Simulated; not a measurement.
`[CH3][AlH][BH]O` + H₂S → `[CH3][AlH][SH]` + `BO`  (cleavage of the Al–B bond)

Isolated molecules relaxed with PBE0-D4/def2-TZVP; ΔE leaves out vibrations. CBS: MP2 limit from def2 TZ/QZ plus the TZ coupled-cluster correction, frozen cores. This one scheme is used for every species. Functionals use def2-TZVPP. B3LYP here is the variant with VWN-RPA as its local correlation; programs differ in this. One conformer a species, not always the lowest.

```json
{"level": "PBE0-D4", "ΔE (kJ/mol)": "-168.6"}
{"level": "CAM-B3LYP-D4", "ΔE (kJ/mol)": "-171.9"}
{"level": "PBE0", "ΔE (kJ/mol)": "-168.5"}
{"level": "B3LYP", "ΔE (kJ/mol)": "-171.1"}
{"level": "LC-ωPBE", "ΔE (kJ/mol)": "-168.5"}
{"level": "HF/def2-SVP", "ΔE (kJ/mol)": "-182.7"}
{"level": "CCSD(T)/def2-SVP", "ΔE (kJ/mol)": "-170.8"}
{"level": "MP2/def2-TZVPP", "ΔE (kJ/mol)": "-181.2"}
```

**Question.** What does CCSD(T)/CBS give? (Best estimate.)

**Answer.** The calculation gave: -171.8 kJ/mol. The listed levels differ from it by 3.2, -0.1, 3.3, 0.7, 3.3, -10.9, 1.0, -9.4 kJ/mol.

**Question.** What do rigid-rotor, harmonic-oscillator terms from PBE0-D4/def2-TZVP frequencies (298.15 K, 1 bar) make of the CCSD(T)/CBS value? (Estimate.)

**Answer.** Computed: ΔZPE = +6.8 kJ/mol, ΔH = -167.7 kJ/mol, ΔS = -9 J/(mol·K), ΔG = -165.0 kJ/mol. Modes under 50 cm⁻¹ make the entropy rough.

Largest T1 diagnostic among the species: 0.014.

From PBE to PBE0 (25 % exact exchange), in def2-TZVPP and without D4, ΔE moves by −5.2 kJ/mol. Leaving LDA and LC-ωPBE aside and taking each functional with its dispersion term where it has one, the values, not all of them listed here, spread over 15.2 kJ/mol, from r2SCAN0-D4 to revPBE-D4.

CCSD(T)/CBS has its own doubt, a few kJ/mol and more with outer-core shells, so smaller differences from it don't rank the levels.

Wall times of runs on species here (3 to 10 atoms): revPBE-D4/def2-TZVPP single point (4 runs), 0.15 to 2.7 s each; PBE0-D4/def2-TZVPP single point (4 runs), 0.25 to 3.3 s each; CAM-B3LYP-D4/def2-TZVPP single point (4 runs), 0.25 to 4.2 s each; r2SCAN0-D4/def2-TZVPP single point (4 runs), 0.55 to 6 s each; CCSD(T)/def2-TZVPP single point (4 runs), 0.3 to 85 s each; PBE0-D4/def2-TZVP vibrational analysis (4 runs), 2.9 s to 2.4 min each. They ran on 2 threads of Arm Neoverse V1 (where recorded). Some hosts were shared, and the program was a development build.
